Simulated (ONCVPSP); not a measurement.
# Fm (Z = 100), ONCV: configuration errors across variants

Fm (Z = 100), optimised norm-conserving Vanderbilt (ONCV), made with ONCVPSP 4.0.1 (PBE, scalar-relativistic). Core [Xe] 4f14 5d10, reference 5f12 6s2 6p6 (charge +2). Waves: 6s: rc 2.15 bohr, ncon 4, nbas 7, qcut 5.6 1/bohr, 2 projectors, debl 2.3 Ha; 6p: rc 2.45 bohr, ncon 4, nbas 7, qcut 5.2 1/bohr, 2 projectors, debl 2.6 Ha; d scattering state at 0.32 Ha: rc 2.55 bohr, ncon 3, nbas 7, qcut 3.1 1/bohr, 3 projectors, debl 1.6 Ha; 5f: rc 0.95 bohr, ncon 4, nbas 7, qcut 12.2 1/bohr, local. Local part: the f channel. Core correction: none.

In the s channel the program set the typed energies aside and used -2.752, 0.050 Ha. In the d channel the program set the typed energies aside and used 0.050, 1.650, 3.250 Ha.

All-electron excitation energies from the reference (eV): (1) 5f12 6s2 6p6 7s2 -19.367; (2) 5f12 6s2 6p6 7s1 -12.631; (3) 5f11 6s2 6p6 27.168.

1 further variants failed, have other tests or too few solved ones, and are left out.

A true bound ghost makes a file unfit for plane-wave use even where its test errors are small: the radial tests pick states by their node count and pass the ghost by.

Errors AE − PS in meV (a dash: test not solved or not reliable):

| change | (1) | (2) | (3) | bound ghosts | GHOST(+) flags above zero |
| --- | --- | --- | --- | --- | --- |
| base | +19 | +12 | +83 | s, p | s, d |
| f: rc 0.9 | +19 | +12 | +86 | s, p | s, d |
| all radii scaled by about 0.86 (s 1.84, p 2.10, d 2.18, f 0.82 bohr) | +16 | +10 | +70 | s, p | s, d |
| d: rc 2 | +19 | +12 | +83 | s, p | s, d |

(1) Give the same row for: s: qcut 4.

## Answers

(1) +24, +14, +87; bound ghosts: s, p; GHOST(+) flags above zero: d.

Run times: 5 timed runs behind this took 6.6 to 6.8 s of wall time each (median 6.7 s), on one thread (processor not recorded).
